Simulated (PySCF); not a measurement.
PySCF input (TPSSh/def2-TZVPD):

```python
from pyscf import gto, scf, dft

mol = gto.M(
    atom='''
    C    -1.16979933   -0.02795748    0.30417577
    Si    0.57568461    0.01092575   -0.22556764
    H    -1.80015384    0.85093633    0.15655899
    H    -1.73943850   -0.95568380    0.22400751
    H     1.28893734   -1.11663320    0.52008273
    H     1.20986652    1.23616507    0.43224315
    ''',
    basis='def2-tzvpd',
    charge=-1,
    spin=1,
    verbose=4,
)

mf = dft.UKS(mol, xc='tpssh').density_fit(auxbasis='def2-universal-jkfit')
mf.grids.level = 3
mf.conv_tol = 1e-9
mf.max_cycle = 100
mf.max_memory = 1500
mf.kernel()
if not mf.converged:
    mf = mf.newton()
    mf.kernel(mf.make_rdm1())
for _ in range(2):
    mo, _, stable, _ = mf.stability(return_status=True)
    if stable:
        break
    mf.kernel(mf.make_rdm1(mo, mf.mo_occ))
mf.analyze()
```

Output:

```
PySCF version 2.14.0

[INPUT] verbose = 4
[INPUT] num. atoms = 6
[INPUT] num. electrons = 25
[INPUT] charge = -1
[INPUT] spin (= nelec alpha-beta = 2S) = 1
[INPUT] symmetry False subgroup None
[INPUT] Mole.unit = angstrom
[INPUT] Symbol           X                Y                Z      unit          X                Y                Z       unit  Magmom
[INPUT]  1 C     -1.169799330000  -0.027957480000   0.304175770000 AA   -2.210600354400  -0.052831980333   0.574808899029 Bohr   0.0
[INPUT]  2 Si     0.575684610000   0.010925750000  -0.225567640000 AA    1.087886247027   0.020646675205  -0.426261062164 Bohr   0.0
[INPUT]  3 H     -1.800153840000   0.850936330000   0.156558990000 AA   -3.401797739684   1.608036613143   0.295853613439 Bohr   0.0
[INPUT]  4 H     -1.739438500000  -0.955683800000   0.224007510000 AA   -3.287062375524  -1.805980643684   0.423312843746 Bohr   0.0
[INPUT]  5 H      1.288937340000  -1.116633200000   0.520082730000 AA    2.435738564325  -2.110130929597   0.982813921816 Bohr   0.0
[INPUT]  6 H      1.209866520000   1.236165070000   0.432243150000 AA    2.286316370081   2.336013427054   0.816821172719 Bohr   0.0

nuclear repulsion = 49.1939932971192
number of shells = 48
number of NR pGTOs = 165
number of NR cGTOs = 116
basis = def2-tzvpd
ecp = {}

******** <class 'pyscf.df.df_jk.DFUKS'> ********
method = DFUKS
initial guess = minao
damping factor = 0
level_shift factor = 0
DIIS = <class 'pyscf.scf.diis.CDIIS'>
diis_start_cycle = 1
diis_space = 8
diis_damp = 0
SCF conv_tol = 1e-09
SCF conv_tol_grad = None
SCF max_cycles = 100
direct_scf = False
number electrons alpha = 13  beta = 12
XC library pyscf.dft.libxc version 7.1.2
    S. Lehtola, C. Steigemann, M. J. T. Oliveira, and M. A. L. Marques,  SoftwareX 7, 1–5 (2018)
XC functionals = tpssh
    V. N. Staroverov, G. E. Scuseria, J. Tao, and J. P. Perdew,  J. Chem. Phys. 119, 12129 (2003)
radial grids:
    Treutler-Ahlrichs [JCP 102, 346 (1995); DOI:10.1063/1.469408] (M4) radial grids

becke partition: Becke, JCP 88, 2547 (1988); DOI:10.1063/1.454033
pruning grids: <function nwchem_prune>
grids dens level: 3
symmetrized grids: False
atomic radii adjust function: <function treutler_atomic_radii_adjust>
small_rho_cutoff = 0
Set gradient conv threshold to 3.16228e-05
tot grids = 72536
******** <class 'pyscf.df.df.DF'> ********
auxbasis = def2-universal-jkfit
init E= -329.77362255893
  alpha nocc = 13  HOMO = -0.154516905593045  LUMO = -0.0180629512016726
  beta  nocc = 12  HOMO = -0.268740696118918  LUMO = -0.154516905593042

WARN: HOMO -0.154516905593045 >= LUMO -0.154516905593042
[...]
  beta  nocc = 12  HOMO = 0.0086450101514437  LUMO = 0.129454969314612
  HOMO = 0.0548915465839  LUMO = 0.129454969315  gap/eV = 2.02897
Extra cycle  E= -329.99242786288  delta_E= 7.96e-12  |g|= 5.3e-06  |ddm|= 2.49e-05
converged SCF energy = -329.99242786288  <S^2> = 0.76273407  2S+1 = 2.0126938
uhf_internal: lowest eigs of H = [0.15736135 0.17304007 0.18664309]
<class 'pyscf.df.df_jk.DFUKS'> wavefunction is stable in the internal stability analysis
**** SCF Summaries ****
Total Energy =                        -329.992427862880447
Nuclear Repulsion Energy =              49.193993297119221
One-electron Energy =                 -557.847304003618774
Two-electron Energy =                  178.660882843619078
Two-electron Coulomb Energy =          206.653717290245368
DFT Exchange-Correlation Energy =      -27.992834446626290
HOMO-LUMO gap [eV] =                     2.028974078899108
**** MO energy ****
                             alpha | beta                alpha | beta
MO #1   energy= -65.7443808811445  | -65.743502897585   occ= 1 | 1
MO #2   energy= -9.88812356645974  | -9.87941391534146  occ= 1 | 1
MO #3   energy= -4.97458702442442  | -4.97359624047319  occ= 1 | 1
MO #4   energy= -3.32227890346048  | -3.32180290924336  occ= 1 | 1
MO #5   energy= -3.32158177816735  | -3.32042904911355  occ= 1 | 1
MO #6   energy= -3.32063788029753  | -3.31849589353236  occ= 1 | 1
MO #7   energy= -0.440216774378115 | -0.420601927086196 occ= 1 | 1
MO #8   energy= -0.264821376248275 | -0.256800803059303 occ= 1 | 1
MO #9   energy= -0.188667515937265 | -0.184849282104132 occ= 1 | 1
MO #10  energy= -0.107787433343497 | -0.100983678360331 occ= 1 | 1
MO #11  energy= -0.105975387205546 | -0.100330932642017 occ= 1 | 1
MO #12  energy= -0.031372725355574 | 0.0086450101514437 occ= 1 | 1
MO #13  energy= 0.0548915465838533 | 0.129454969314612  occ= 1 | 0
MO #14  energy= 0.158867084782764  | 0.163176223699432  occ= 0 | 0
MO #15  energy= 0.164634505008731  | 0.169975798254205  occ= 0 | 0
MO #16  energy= 0.205261127226641  | 0.212093862513651  occ= 0 | 0
MO #17  energy= 0.216719906736466  | 0.219848721591157  occ= 0 | 0
MO #18  energy= 0.218386033039318  | 0.221217677357448  occ= 0 | 0
MO #19  energy= 0.228300271112336  | 0.233033910188789  occ= 0 | 0
MO #20  energy= 0.242633216747677  | 0.246356150503081  occ= 0 | 0
MO #21  energy= 0.251630146505225  | 0.259225043814955  occ= 0 | 0
MO #22  energy= 0.25956988835716   | 0.272672639398183  occ= 0 | 0
MO #23  energy= 0.271665023784937  | 0.273229983406571  occ= 0 | 0
MO #24  energy= 0.299439668618017  | 0.305288024133308  occ= 0 | 0
MO #25  energy= 0.319818815156048  | 0.328481448585957  occ= 0 | 0
MO #26  energy= 0.325708298616372  | 0.330569481997602  occ= 0 | 0
MO #27  energy= 0.331075287809134  | 0.336946824878843  occ= 0 | 0
MO #28  energy= 0.347297932384441  | 0.354257393957406  occ= 0 | 0
MO #29  energy= 0.349229728673     | 0.35744399872123   occ= 0 | 0
MO #30  energy= 0.370175756579128  | 0.37507480983455   occ= 0 | 0
MO #31  energy= 0.407616779988396  | 0.410877800303965  occ= 0 | 0
MO #32  energy= 0.408494170515112  | 0.41396019278025   occ= 0 | 0
MO #33  energy= 0.424618677032847  | 0.430988177584227  occ= 0 | 0
MO #34  energy= 0.427606944535521  | 0.434783572056607  occ= 0 | 0
MO #35  energy= 0.42900764697945   | 0.439285672930128  occ= 0 | 0
MO #36  energy= 0.445646037922447  | 0.447176262022462  occ= 0 | 0
MO #37  energy= 0.460862845934571  | 0.464911354535218  occ= 0 | 0
MO #38  energy= 0.47404600889732   | 0.47890710740636   occ= 0 | 0
MO #39  energy= 0.497727656648018  | 0.501795902526214  occ= 0 | 0
MO #40  energy= 0.513935812523432  | 0.517824093469645  occ= 0 | 0
MO #41  energy= 0.521507564356014  | 0.528508334795946  occ= 0 | 0
MO #42  energy= 0.534818641481994  | 0.543261911683172  occ= 0 | 0
MO #43  energy= 0.555798482626011  | 0.559690661882571  occ= 0 | 0
MO #44  energy= 0.609119071865879  | 0.613257662002943  occ= 0 | 0
MO #45  energy= 0.618599648463363  | 0.632566135222754  occ= 0 | 0
MO #46  energy= 0.629588970671899  | 0.634423849570705  occ= 0 | 0
MO #47  energy= 0.630271794260503  | 0.643133359893245  occ= 0 | 0
MO #48  energy= 0.635190978082363  | 0.645391048831217  occ= 0 | 0
MO #49  energy= 0.637537601627449  | 0.655097586032679  occ= 0 | 0
MO #50  energy= 0.663140768107422  | 0.667492067981887  occ= 0 | 0
MO #51  energy= 0.682131183066625  | 0.687961395471268  occ= 0 | 0
MO #52  energy= 0.738263407014256  | 0.746871305062092  occ= 0 | 0
MO #53  energy= 0.746118329352709  | 0.755820033824264  occ= 0 | 0
MO #54  energy= 0.75977133621677   | 0.773358932591504  occ= 0 | 0
MO #55  energy= 0.780781483273391  | 0.783930176823931  occ= 0 | 0
MO #56  energy= 0.846746274758392  | 0.859095751676441  occ= 0 | 0
MO #57  energy= 0.869458163689847  | 0.875806599952148  occ= 0 | 0
MO #58  energy= 0.883994780004046  | 0.893985057143628  occ= 0 | 0
MO #59  energy= 0.886679005783628  | 0.896743060666971  occ= 0 | 0
MO #60  energy= 1.0352738368538    | 1.0558537355255    occ= 0 | 0
MO #61  energy= 1.07209891507859   | 1.0882137441102    occ= 0 | 0
MO #62  energy= 1.16827058785261   | 1.18091295394549   occ= 0 | 0
MO #63  energy= 1.19979078472437   | 1.20727252568508   occ= 0 | 0
MO #64  energy= 1.21468427211087   | 1.22833643710094   occ= 0 | 0
MO #65  energy= 1.26938862827192   | 1.27956214542196   occ= 0 | 0
MO #66  energy= 1.32269052355196   | 1.32886431847208   occ= 0 | 0
MO #67  energy= 1.34480219332146   | 1.35108667469816   occ= 0 | 0
MO #68  energy= 1.36607919119772   | 1.37755988537162   occ= 0 | 0
MO #69  energy= 1.39806447801509   | 1.40853776853398   occ= 0 | 0
MO #70  energy= 1.40805331500869   | 1.41571161303224   occ= 0 | 0
MO #71  energy= 1.44276859688184   | 1.45635355971564   occ= 0 | 0
MO #72  energy= 1.46958850298726   | 1.48175049815883   occ= 0 | 0
MO #73  energy= 1.48924538486229   | 1.49614350646992   occ= 0 | 0
MO #74  energy= 1.53741615417589   | 1.55177907346454   occ= 0 | 0
MO #75  energy= 1.6250583295171    | 1.64020789546665   occ= 0 | 0
MO #76  energy= 1.65560913905576   | 1.66438021702997   occ= 0 | 0
MO #77  energy= 1.70587620282141   | 1.71404192428819   occ= 0 | 0
MO #78  energy= 1.75473832014611   | 1.76100209643964   occ= 0 | 0
MO #79  energy= 1.87577549633145   | 1.90119683198729   occ= 0 | 0
MO #80  energy= 1.93114881201079   | 1.94452508533988   occ= 0 | 0
MO #81  energy= 1.95209021060957   | 1.97067476252503   occ= 0 | 0
MO #82  energy= 1.97249720497095   | 1.98476829516286   occ= 0 | 0
MO #83  energy= 2.05825365982879   | 2.07245417541556   occ= 0 | 0
MO #84  energy= 2.13591400633708   | 2.14634840309974   occ= 0 | 0
MO #85  energy= 2.14118558997537   | 2.154264475745     occ= 0 | 0
MO #86  energy= 2.16098163673247   | 2.18211932637666   occ= 0 | 0
MO #87  energy= 2.19862608177245   | 2.21072460665505   occ= 0 | 0
MO #88  energy= 2.26078913855974   | 2.27315735660844   occ= 0 | 0
MO #89  energy= 2.31690117309514   | 2.33198800257417   occ= 0 | 0
MO #90  energy= 2.43265561997347   | 2.44579831810976   occ= 0 | 0
MO #91  energy= 2.53914056451705   | 2.55738121025136   occ= 0 | 0
MO #92  energy= 2.60833311391114   | 2.61900444577387   occ= 0 | 0
MO #93  energy= 2.67652995436963   | 2.69211441193366   occ= 0 | 0
MO #94  energy= 2.68748888581728   | 2.70880047721648   occ= 0 | 0
MO #95  energy= 2.78407275732171   | 2.79713418692504   occ= 0 | 0
MO #96  energy= 2.92241867204126   | 2.93981590882632   occ= 0 | 0
MO #97  energy= 2.97611409154285   | 3.00031116727489   occ= 0 | 0
MO #98  energy= 3.10156042866562   | 3.12131038922904   occ= 0 | 0
MO #99  energy= 3.20541413268577   | 3.2239626465884    occ= 0 | 0
MO #100 energy= 3.26295055698343   | 3.29446776240524   occ= 0 | 0
MO #101 energy= 3.34415671041153   | 3.38066764442823   occ= 0 | 0
MO #102 energy= 3.34616912536548   | 3.39054348297173   occ= 0 | 0
MO #103 energy= 3.4110882965553    | 3.44002162694657   occ= 0 | 0
MO #104 energy= 3.48418942924497   | 3.51028787701104   occ= 0 | 0
```
